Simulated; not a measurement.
The numbers below are computed, except where a source is named.
Species: neutral xenon. Configuration: [Xe].

Code: a radial shooting solver on a logarithmic mesh with Libxc functionals. Model: scalar-relativistic Kohn-Sham, LDA (Slater exchange, Perdew-Wang correlation), spin-polarised, spherical densities, finite nucleus; Fermi nuclear charge, rms radius 4.7859 fm.

Energy parts (Ry):
part                        energy
total                 -14882.19844
kinetic                15645.08025
electron-nucleus      -36030.92611
Hartree                 5864.84402
exchange-correlation    -361.19661

Orbitals (lengths in bohr, moments of r in powers of bohr; r(90%) holds 90 % of the orbital's charge):
orbital  occ.  eigenvalue (Ry)  r(90%)      <r^4>      <r>
1s          2        -2523.415  0.0480  2.441e-06  0.02668
2s          2        -392.8046   0.177  0.0004133   0.1147
2p          6        -352.6763   0.163  0.0002990   0.1003
3s          2        -80.31024   0.451    0.01758   0.3069
3p          6        -67.34568   0.457    0.01841   0.3047
3d         10        -48.05808   0.441    0.01588   0.2811
4s          2        -14.47709    1.03     0.4960   0.7170
4p          6        -10.36499    1.12     0.6766   0.7653
4d         10         -4.36956    1.33      1.377   0.8778
5s          2         -1.46856    2.71      23.55    1.855
5p          6         -0.61622    3.48      64.46    2.310
6s          0         -0.03666    10.8       6504    6.896

The highest occupied level is 5p at -8.384 eV. For comparison, the ionisation energy in NIST's Atomic Spectra Database is 12.130 eV (measured). In exact Kohn-Sham theory the highest level is minus the ionisation energy, but local and semilocal functionals leave it too shallow, through self-interaction and a potential that decays too fast; potentials with the right tail come closer. The density falls to 0.001 e/bohr^3 at r = 4.41 bohr. The electron density at the nucleus is 2.795e+05 e/bohr^3 (large components only). Summed over all electrons, <r^2> = 60.88 bohr^2, which gives a Langevin (diamagnetic) susceptibility term of -48.2 x 10^-6 cm^3/mol.

Run on one thread of a shared host, so times are rough (Intel(R) Xeon(R) Platinum 8488C): 0.21 s of CPU time, 0.23 s wall, 13 iterations on 2440 mesh points.
